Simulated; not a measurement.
One change: `C[BH][ZnH]` becomes `C[BH][Zn][OH]`.

PBE0-D4/def2-TZVP geometries, multiplicity 1. Each molecule was computed in one conformer, which needn't be the lowest.

Scalar relativity is left out up to krypton.

```
                                      property  `C[BH][ZnH]`
size of the dipole moment (PBE/def2-TZVPP) / D          1.39
            LUMO energy (PBE0/def2-TZVPP) / eV         -1.97
           HOMO–LUMO gap (PBE/def2-TZVPP) / eV          2.71
          HOMO–LUMO gap (PBE0/def2-TZVPP) / eV          4.69
             LUMO energy (PBE/def2-TZVPP) / eV         -2.90
            HOMO energy (PBE0/def2-TZVPP) / eV         -6.66
```

(1) Give the same properties after the change, and the shifts. (Best estimate.)

## Answers

(1) The calculation gave: 
| property | `C[BH][Zn][OH]` | shift |
| --- | --- | --- |
| size of the dipole moment (PBE/def2-TZVPP) / D | 1.89 | 0.50 |
| LUMO energy (PBE0/def2-TZVPP) / eV | -1.98 | -0.01 |
| HOMO–LUMO gap (PBE/def2-TZVPP) / eV | 3.27 | 0.56 |
| HOMO–LUMO gap (PBE0/def2-TZVPP) / eV | 5.33 | 0.64 |
| LUMO energy (PBE/def2-TZVPP) / eV | -2.91 | -0.01 |
| HOMO energy (PBE0/def2-TZVPP) / eV | -7.31 | -0.65 |

The zero-point energy changes by 18.1 kJ/mol with +3 modes. Dipoles are sizes alone; their direction can turn.

Wall times of runs on species here (8 to 9 atoms): PBE0-D4/def2-TZVPP single point (2 runs), 1.6 to 3.1 s each; PBE0-D4/def2-TZVP relaxation (2 runs), 25 to 32 s each; PBE0-D4/def2-TZVP vibrational analysis (2 runs), 66 s to 1.7 min each. They ran on 2 to 4 threads of Arm Neoverse V1 or Intel Xeon Platinum 8488C. The hosts were shared, and the program was a development build.
